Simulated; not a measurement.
Charge is removed step by step from the 5s down level of neutral curium, starting from [Kr] 4d10 4f14 5s(up 1, down 1) 5p6 5d10 5f7 6s2 6p6 6d1 7s2. All-electron calculation, non-relativistic Kohn-Sham, BLYP, spin-polarised, spherical densities, point nucleus; open shells are filled with parallel spins first (spin-orbit coupling, left out, can overturn this in heavy ions); relativity is left out, which matters for an element this heavy. Program: a radial shooting solver on a logarithmic mesh with Libxc functionals.

\begin{tabular}{lrrr}
removed (e) & E - E(0) (eV) & eigenvalue (eV) & E minus straight line (eV) \\ \hline
0 & 0.000 & -275.36 & 0.000 \\
0.125 & 34.543 & -277.34 & -0.909 \\
0.25 & 69.336 & -279.36 & -1.568 \\
0.375 & 104.39 & -281.42 & -1.971 \\
0.5 & 139.69 & -283.52 & -2.114 \\
0.625 & 175.27 & -285.66 & -1.993 \\
0.75 & 211.11 & -287.82 & -1.603 \\
0.875 & 247.22 & -290.02 & -0.940 \\
1 & 283.62 & -292.25 & 0.000 \\
\end{tabular}

Removing the whole electron costs 283.62 eV by Delta-SCF, against 275.36 eV from minus the eigenvalue at the starting occupation. Slater's transition state (half an electron removed) gives 283.52 eV. Integrating minus the eigenvalue over the occupation (Janak's theorem) gives 283.62 eV. The mean slope of the eigenvalue, de/dn, is 16.9 eV per electron.

Timing: 9 timed runs behind this took 0.35 to 0.39 s of wall time each (median 0.38 s), on one thread (processor not recorded).
